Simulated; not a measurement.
Geometry optimisation of CH₄BFOSi (`F[SiH]1BCO1`).

```yaml
crystal:
  periodic: [false, false, false]
  atoms:
    - {symbol: F, position_ang: [-1.094318, 2.280751, 0.046969]}
    - {symbol: Si, position_ang: [-0.024576, 1.173719, -0.524422]}
    - {symbol: B, position_ang: [0.763408, -0.119083, 0.823512]}
    - {symbol: C, position_ang: [-0.221229, -1.114162, 0.097175]}
    - {symbol: O, position_ang: [-0.796642, -0.282362, -0.965785]}
    - {symbol: H, position_ang: [0.658766, 1.852133, -1.677395]}
    - {symbol: H, position_ang: [1.538011, -0.306638, 1.735006]}
    - {symbol: H, position_ang: [0.282546, -2.017220, -0.327826]}
    - {symbol: H, position_ang: [-1.017366, -1.513538, 0.775666]}
basis:
  gaussian: {orbitals: def2-TZVP}
hamiltonian: {xc: pbe0, dispersion: d4}
relax: {f_tol: 0.005, max_steps: 150}
```

```sh
$ dft run in.yaml --threads 2 --pin off --events-out ev --progress --plain --max-ram 4352MiB
```

Output, abridged:

```
Functional definition: PBE0
mean field -14413.48680068 eV, -529.6858701127 hartree, gradient 3.6e-5 eV, S^2 0.000000; 0 other end points of the search recorded, 0 dependent functions left out
relax step   1: F+E_penalty+E_count = -14413.63330346 eV  Δ(F+E_penalty+E_count) = +0.000e0 eV  max|allowed force component| = 1.097e0 eV/Å  Δτ_max = 0.0000 Å  (28 SCF iters, accepted)
mean field -14413.54531825 eV, -529.6880205940 hartree, gradient 9.3e-6 eV, S^2 0.000000; 0 other end points of the search recorded, 0 dependent functions left out
relax step   2: F+E_penalty+E_count = -14413.69240788 eV  Δ(F+E_penalty+E_count) = -5.910e-2 eV  max|allowed force component| = 8.350e-1 eV/Å  Δτ_max = 0.0271 Å  (34 SCF iters, accepted)
mean field -14413.56713031 eV, -529.6888221723 hartree, gradient 9.0e-6 eV, S^2 0.000000; 0 other end points of the search recorded, 0 dependent functions left out
relax step   3: F+E_penalty+E_count = -14413.71481087 eV  Δ(F+E_penalty+E_count) = -2.240e-2 eV  max|allowed force component| = 6.899e-2 eV/Å  Δτ_max = 0.0289 Å  (34 SCF iters, accepted)
mean field -14413.56767831 eV, -529.6888423110 hartree, gradient 9.0e-6 eV, S^2 0.000000; 0 other end points of the search recorded, 0 dependent functions left out
relax step   4: F+E_penalty+E_count = -14413.71529082 eV  Δ(F+E_penalty+E_count) = -4.799e-4 eV  max|allowed force component| = 3.433e-2 eV/Å  Δτ_max = 0.0078 Å  (35 SCF iters, accepted)
mean field -14413.56786674 eV, -529.6888492355 hartree, gradient 9.0e-6 eV, S^2 0.000000; 0 other end points of the search recorded, 0 dependent functions left out
relax step   5: F+E_penalty+E_count = -14413.71544492 eV  Δ(F+E_penalty+E_count) = -1.541e-4 eV  max|allowed force component| = 2.141e-2 eV/Å  Δτ_max = 0.0047 Å  (35 SCF iters, accepted)
mean field -14413.56801661 eV, -529.6888547431 hartree, gradient 9.0e-6 eV, S^2 0.000000; 0 other end points of the search recorded, 0 dependent functions left out
relax step   6: F+E_penalty+E_count = -14413.71556190 eV  Δ(F+E_penalty+E_count) = -1.170e-4 eV  max|allowed force component| = 1.461e-2 eV/Å  Δτ_max = 0.0077 Å  (34 SCF iters, accepted)
mean field -14413.56801103 eV, -529.6888545382 hartree, gradient 9.0e-6 eV, S^2 0.000000; 0 other end points of the search recorded, 0 dependent functions left out
relax step   7: F+E_penalty+E_count = -14413.71556991 eV  Δ(F+E_penalty+E_count) = -8.009e-6 eV  max|allowed force component| = 2.607e-2 eV/Å  Δτ_max = 0.0031 Å  (35 SCF iters, accepted)
mean field -14413.56809648 eV, -529.6888576782 hartree, gradient 9.0e-6 eV, S^2 0.000000; 0 other end points of the search recorded, 0 dependent functions left out
relax step   8: F+E_penalty+E_count = -14413.71562571 eV  Δ(F+E_penalty+E_count) = -5.580e-5 eV  max|allowed force component| = 9.343e-3 eV/Å  Δτ_max = 0.0062 Å  (35 SCF iters, accepted)
mean field -14413.56810962 eV, -529.6888581612 hartree, gradient 9.0e-6 eV, S^2 0.000000; 0 other end points of the search recorded, 0 dependent functions left out
relax step   9: F+E_penalty+E_count = -14413.71563328 eV  Δ(F+E_penalty+E_count) = -7.576e-6 eV  max|allowed force component| = 4.630e-3 eV/Å  Δτ_max = 0.0022 Å  (35 SCF iters, accepted)
mean field -14413.56810962 eV, -529.6888581612 hartree, gradient 9.0e-6 eV, S^2 0.000000; 1 other end points of the search recorded, 0 dependent functions left out
Total energy: -14413.71566529 eV, -529.6942807319 hartree
Atom 0 at    -1.061042     2.261272     0.027923 Å, force    -0.000151    -0.000350     0.000012 eV/Å
Atom 1 at    -0.041852     1.155991    -0.513759 Å, force    -0.000451     0.000503     0.000329 eV/Å
Atom 2 at     0.759052    -0.111714     0.830581 Å, force    -0.000320    -0.002059    -0.001040 eV/Å
Atom 3 at    -0.215099    -1.106171     0.101525 Å, force     0.002260    -0.000760     0.004630 eV/Å
Atom 4 at    -0.808404    -0.259725    -0.927432 Å, force    -0.002615     0.000957    -0.001745 eV/Å
Atom 5 at     0.649728     1.796688    -1.659893 Å, force     0.001295     0.001013    -0.001105 eV/Å
Atom 6 at     1.515833    -0.299030     1.727960 Å, force    -0.000013     0.000326     0.000118 eV/Å
Atom 7 at     0.289100    -1.967076    -0.358547 Å, force     0.000413     0.000423    -0.000213 eV/Å
Atom 8 at    -0.998715    -1.516634     0.754542 Å, force    -0.000418    -0.000053    -0.000985 eV/Å
Dipole moment:     0.350024    -0.298674     0.188856 e Å
```

Run time 25 s (2 threads of an Intel Xeon 6975P-C on a shared host); peak host memory 0.44 GiB.
